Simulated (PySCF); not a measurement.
C₅H₁₀GaGeNO.
Geometry (PBE0-D3(BJ)/def2-SVP, Å), atoms numbered from 1 in this order:
```
atom  x, y, z in Å
Ga1    3.7017   -0.3935    0.0119
N2     1.6307    0.0165    0.0186
C3     0.7410   -0.9758   -0.0585
C4    -0.6277   -0.7639    0.0007
C5    -1.1092    0.5469    0.1462
O6    -2.3941    0.8669    0.2148
Ge7   -3.7975   -0.2842    0.1105
C8    -0.1628    1.5827    0.2215
C9     1.1817    1.2724    0.1533
H10    4.2157    0.9408   -0.6747
H11    3.9721   -0.5475    1.5668
H12    3.6768   -1.7277   -0.8470
H13    1.1525   -1.9820   -0.1777
H14   -1.3037   -1.6187   -0.0685
H15   -4.9913    0.6587    0.2418
H16   -3.7203   -0.9859   -1.2529
H17   -3.6744   -1.2773    1.2750
H18   -0.5012    2.6135    0.3301
H19    1.9471    2.0515    0.2022
```

Level: PBE0/pcSseg-1 in PySCF, non-relativistic, on one gas-phase PBE0-D3(BJ)/def2-SVP geometry that isn't relaxed in the solvent. The solvent is an IEF-PCM continuum (cavity from Bondi-type radii × 1.2). Only the electrostatic response of the medium enters. Spin–orbit coupling is left out although an atom past zinc is present.

```
run  E − E(gas) (kcal/mol)  HOMO (eV)  HOMO–LUMO gap (eV)  dipole (D)
gas                   0.00      -7.01                5.61        9.09
  P                  -7.49      -7.49                6.31       10.42
  Q                  -8.50      -7.53                6.38       10.59
```

Q: The runs were made in chloroform and tetrahydrofuran. Which run belongs to which solvent?

A: P = chloroform, Q = tetrahydrofuran. The dielectric constants are 4.711 (chloroform), 7.426 (tetrahydrofuran), and the energy falls further as ε rises. In this model the ground state sees the solvent through ε alone.

Q: How constant is the ratio of the lowering to (ε − 1)/(2ε + 1)?

A: 
| solvent | (ε − 1)/(2ε + 1) | E − E(gas) (kcal/mol) | ratio (kcal/mol) | polarisation term (kcal/mol) |
| --- | --- | --- | --- | --- |
| chloroform | 0.356 | -7.49 | -21.0 | -8.35 |
| tetrahydrofuran | 0.405 | -8.50 | -21.0 | -9.62 |

The ratio changes by -0.3 % in size from chloroform to tetrahydrofuran. The polarisation term is half the interaction of the solute with the induced surface charges.

Cost: 3 timed runs behind this (PBE0/pcSseg-1 NMR shielding; inputs of 19 atoms) took 69 to 74 s of wall time each, on one thread of Arm Neoverse V2. The hosts were shared with other jobs.
